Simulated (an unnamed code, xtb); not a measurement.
Final energies of [H6NSi2]−, multiplicity 1 in kcal/mol relative to the start "bond Si1-H6 stretched by 0.5 A", each level at its own relaxed geometry (xtb for GFN2-xTB, else the unnamed code in def2-TZVPD; the unnamed code runs restricted). A star marks a level that ends at another structure (bonds, symmetry or shape) than PBE0-D3(BJ). These are local relaxations, not a global search.

The structure taken as zero, at PBE0-D3(BJ)/def2-TZVPD:

```xyz
9

Si     1.5280    -0.2391     0.0351
N      0.0045    -0.2500    -0.5815
Si    -1.5270     0.1815    -0.1696
H      2.5563    -0.8331    -0.9018
H      2.1332     1.1148     0.3721
H      1.7653    -1.0168     1.3204
H     -2.1324    -0.4840     1.0566
H     -2.5445    -0.1264    -1.2456
H     -1.7835     1.6534     0.1143
```
Charge -1, spin multiplicity 1.

| start | ends at PBE0-D3(BJ) as | GFN2-xTB | PBE-D3(BJ) | PBE0-D3(BJ) |
|---|---|---|---|---|
| bond Si1-H6 stretched by 0.5 A | same bonds (Cs, very nearly C2v; GFN2-xTB gives essentially the same shape, in C2v) | 0.0 | 0.0 | 0.0 |
| positions of Si1 and N2 exchanged | lost Si–H, Si–H, Si–H, N–Si; formed Si–Si, N–H, N–H, N–H (bonds: 3 H–N, 3 H–Si, 1 N–Si, 1 Si–Si) (C1) | 64.1* | 65.3 | 69.5 |

* positions of Si1 and N2 exchanged, GFN2-xTB: N[SiH-][SiH3] (C1).
